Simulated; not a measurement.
Problem. Charge is removed step by step from the 2p (averaged over the sub-levels emptied) level of Ar+, starting from [Ne] 3s2 3p5. Calculated with a radial shooting solver on a logarithmic mesh with Libxc functionals: Dirac Kohn-Sham, PBE, spin-unpolarised, spherical densities, point nucleus; open shells are shared between the two j in proportion to 2j + 1. At the starting occupation the eigenvalue is -243.77 eV. Estimate the energy to remove one whole electron from this level, the eigenvalue at the end, and how far E(n) bends from a straight line.

Solution. Delta-SCF 265.26 eV; final eigenvalue -287.38 eV; the deviation from the straight line is -5.453 eV at 0.5 electron removed, the largest on the grid computed. Slater's transition state (half an electron removed) gives 265.10 eV. Integrating minus the eigenvalue over the occupation (Janak's theorem) gives 265.26 eV. The mean slope of the eigenvalue, de/dn, is 43.6 eV per electron.

Run times: 5 timed runs behind this took 0.07 s of wall time each, on one thread (processor not recorded).
